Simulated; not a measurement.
Program: an electronic-structure code. Geometries: PBE0-D4/def2-TZVP. ΔE: electronic, gas phase. CCSD(T)/CBS is the MP2 limit (def2-TZVPP, def2-QZVPP) plus CCSD(T) − MP2 in def2-TZVPP, frozen cores. This one scheme is used for every species. Each species was taken in one conformer, which may not be the lowest.

Consider the formal exchange of groups at the Si–H bond: `C[SiH2]O` + `N[Si](O)(F)F` → `C[SiH](O)[Si](O)(F)F` + NH₃.

| species | CCSD(T)/CBS(def2) energy (Eh) |
| --- | --- |
| `C[SiH2]O` | -405.96945 |
| `N[Si](O)(F)F` | -620.58997 |
| `C[SiH](O)[Si](O)(F)F` | -970.01785 |
| NH₃ | -56.50880 |

Question: Work out ΔE.

Answer: ΔE = (-970.01785) + (-56.50880) − (-405.96945) − (-620.58997) = 0.03277 Eh = +86.0 kJ/mol.

Largest T1 diagnostic among the species: 0.012.

The D4 term adds −7.1 kJ/mol with B3LYP and −4.5 kJ/mol with PBE0; it sums over pairs of atoms, weighted by their polarisabilities, and B3LYP, whose exchange is more repulsive, gets the larger term. From PBE to PBE0 (25 % exact exchange), in def2-TZVPP and without D4, ΔE moves by +11.7 kJ/mol.

B3LYP here is the variant with VWN-RPA as its local correlation; programs differ in this.

Wall-clock times of runs on species here: PBE0-D4/def2-TZVP vibrational analysis (3 runs), 7.5 s to 2.1 min each. They ran on 2 threads of AMD EPYC 7R13 (where recorded). Some shared hosts; development build.
